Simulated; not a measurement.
Reactions of C8H16O (`CCCCCCCC=O`).

Program: an electronic-structure code. Geometries: PBE0-D4/def2-TZVP. ΔE: electronic, gas phase. CCSD(T)/CBS adds triple-zeta CCSD(T) − MP2 to the extrapolated MP2 energy (def2 sets, frozen cores). This one scheme is used for every species. DFT in def2-TZVPP. Each species was taken in one conformer, which may not be the lowest.

```csv
reaction,MP2/CBS(def2) (kJ/mol),PBE-D4 (kJ/mol),CCSD(T)/CBS(def2) (kJ/mol)
`CCCCCCCC=O` + H₂S → `CCCCCCCS` + `C=O`,42,46,44
`CCCCCCCC=O` + `C#CCC` → `C#CCCCCCCC` + `CCC=O`,-1,1,0
`CCCCCCCC=O` + CH₄ → `CCCCC=O` + `CCCC`,8,5,7
`CCCCCCCC=O` + `C=CCC` → `C=CCCCCCCCC` + `CC=O`,10,10,11
`CCCCCCCC=O` + H₂ → `CCC=O` + `CCCCC`,-53,-59,-58
`CCCCCCCC=O` + NH₃ → `NCCC=O` + `CCCCC`,44,34,40
`CCCCCCCC=O` + H₂O → `CCCCCO` + `CCC=O`,57,40,50
`CCCCCCCC=O` + H–F → `CCCCF` + `CCCC=O`,49,25,38
`CCCCCCCC=O` + CH₃OH → `CCCCCCCO` + `CC=O`,-11,-12,-12
`CCCCCCCC=O` + `OCF` → `O=CCOCF` + `CCCCCC`,53,43,48
```

Largest T1 diagnostic: 0.015, for `C=O`.

Wall times of runs on species here: PBE0-D4/def2-TZVP vibrational analysis (16 runs), 0.15 s to 3.5 min each. They ran on 2 to 4 threads of various AMD EPYC and Arm Neoverse processors (where recorded). Some shared hosts; development build.
